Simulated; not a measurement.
Values are calculated unless marked as measured or tabulated.
Species: Lr8+. Configuration: [Xe] 4f14 5d9 5f10 6s2 6p6 (not the ground configuration).

Code: a radial shooting solver on a logarithmic mesh with Libxc functionals. Model: scalar-relativistic Kohn-Sham, PBE, spin-polarised, spherical densities, finite nucleus; open shells are filled with parallel spins first (spin-orbit coupling, left out, can overturn this in heavy ions); Fermi nuclear charge, rms radius 5.95 fm (estimated from 0.836 A^(1/3) + 0.57 fm).

Energy parts (hartree):
| part | energy |
|---|---|
| total | -37469.4367 |
| kinetic | 46583.7737 |
| electron-nucleus | -96703.9770 |
| Hartree | 13227.1578 |
| exchange-correlation | -576.3911 |

Orbitals (lengths in bohr, moments of r in powers of bohr; <r^-3> diverges for s and p1/2; r(max) is where P^2 peaks; r(90%) holds 90 % of the orbital's charge):
| orbital | occ. | eigenvalue (hartree) | r(max) | <r^-3> | r(90%) |
|---|---|---|---|---|---|
| 1s up | 1 | -5655.281 | 0.006493 | - | 0.0215 |
| 1s down | 1 | -5655.281 | 0.006493 | - | 0.0215 |
| 2s up | 1 | -1110.766 | 0.04015 | - | 0.0753 |
| 2s down | 1 | -1110.754 | 0.04015 | - | 0.0753 |
| 2p up | 3 | -880.9439 | 0.03566 | 78110 | 0.0761 |
| 2p down | 3 | -880.9330 | 0.03566 | 78110 | 0.0761 |
| 3s up | 1 | -294.0483 | 0.1147 | - | 0.183 |
| 3s down | 1 | -294.0128 | 0.1147 | - | 0.183 |
| 3p up | 3 | -231.8200 | 0.1206 | 19830 | 0.196 |
| 3p down | 3 | -231.7816 | 0.1206 | 19830 | 0.196 |
| 3d up | 5 | -187.0503 | 0.09921 | 1956 | 0.186 |
| 3d down | 5 | -187.0155 | 0.09920 | 1956 | 0.186 |
| 4s up | 1 | -83.38362 | 0.2543 | - | 0.380 |
| 4s down | 1 | -83.35459 | 0.2543 | - | 0.380 |
| 4p up | 3 | -63.14810 | 0.2776 | 5535 | 0.420 |
| 4p down | 3 | -63.12376 | 0.2777 | 5532 | 0.420 |
| 4d up | 5 | -46.08089 | 0.2800 | 508.4 | 0.444 |
| 4d down | 5 | -46.05278 | 0.2800 | 508.3 | 0.443 |
| 4f up | 7 | -29.17122 | 0.2383 | 118.2 | 0.443 |
| 4f down | 7 | -29.13169 | 0.2384 | 118.2 | 0.442 |
| 5s up | 1 | -23.39670 | 0.5138 | - | 0.750 |
| 5s down | 1 | -23.27272 | 0.5131 | - | 0.749 |
| 5p up | 3 | -16.80346 | 0.5774 | 1487 | 0.858 |
| 5p down | 3 | -16.65451 | 0.5766 | 1494 | 0.857 |
| 5d up | 5 | -10.78932 | 0.6385 | 118.6 | 0.992 |
| 5d down | 4 | -10.63158 | 0.6375 | 118.9 | 0.993 |
| 5f up | 7 | -5.14923 | 0.7327 | 18.72 | 1.29 |
| 5f down | 3 | -5.00570 | 0.7333 | 18.50 | 1.31 |
| 6s up | 1 | -7.00585 | 1.033 | - | 1.53 |
| 6s down | 1 | -6.90808 | 1.037 | - | 1.54 |
| 6p up | 3 | -5.16164 | 1.215 | 321.6 | 1.82 |
| 6p down | 3 | -5.09634 | 1.222 | 313.2 | 1.84 |

The highest occupied level is 5f down at -136.21 eV. The density falls to 0.001 e/bohr^3 at r = 2.69 bohr.

Timing: the run behind this took 0.43 s of wall time on one thread (processor not recorded).
